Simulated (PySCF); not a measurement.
A mixed set of molecules. Level of theory: TDDFT PBE0/def2-SVPD, vertical, gas phase, core orbitals frozen in the response in PySCF. Geometries: GFN2-xTB; one conformer of each isolated species. Triplets are in the Tamm–Dancoff approximation.

Question: Rank by computed lowest triplet energy, lowest first.
A. `Cc1coc([SiH2]P)c1`
B. `CN1C[Si@H](F)N[SiH2]1`
C. `C1[C@H]([Si@@H](OC1)P)C#C`
D. `CN1C[Si@@](N)(F)[SiH2]1`
E. `O([Si@@H](C#C)P)/C=C/C`
F. `N[Si@@]1(CF)C[SiH2]N1`
G. `N[Si@@]1(F)CCN[SiH2]1`
H. `C=N[Si@@H](F)C[SiH2]N`

Answer: H (3.35 eV), A (3.79 eV), E (4.30 eV), D (4.47 eV), G (4.95 eV), B (5.16 eV), C (5.30 eV), F (5.64 eV).

```
                 SMILES  T1 (eV)  first f ≥ 0.01 (nm)  f (S1)  LUMO (eV)  gap (eV)  S1 (eV)    S1 mainly
  C=N[Si@@H](F)C[SiH2]N     3.35                  232   0.000      -1.20      6.05     3.99  H-1→L (51%)
      Cc1coc([SiH2]P)c1     3.79                  219   0.319      -0.31      6.30     5.65    H→L (93%)
   C#C[Si@@H](P)O/C=C/C     4.30                  221   0.001      -0.53      6.20     5.15    H→L (99%)
CN1C[Si@@](N)(F)[SiH2]1     4.47                  246   0.005      -0.23      6.08     4.86    H→L (68%)
  N[Si@@]1(F)CCN[SiH2]1     4.95                  233   0.010      -0.16      6.59     5.33    H→L (78%)
  CN1C[Si@H](F)N[SiH2]1     5.16                  217   0.002       0.18      6.61     5.34    H→L (93%)
  C#C[C@@H]1CCO[Si@H]1P     5.30                  203   0.047       0.08      7.36     6.12    H→L (71%)
  N[Si@@]1(CF)C[SiH2]N1     5.64                  209   0.017       0.01      7.19     5.93    H→L (88%)
```

H and L stand for HOMO and LUMO.

Without π bonds the low states are Rydberg-like; a valence basis with one diffuse set may place them up to an eV too high.

Cost: 8 timed runs behind this (TDDFT PBE0/def2-SVPD; inputs of 16 to 17 atoms) took 73 to 97 s of wall time each (median 87 s), on one thread of Arm Neoverse N1 or Arm Neoverse V1. The hosts were shared, so the times are rough.
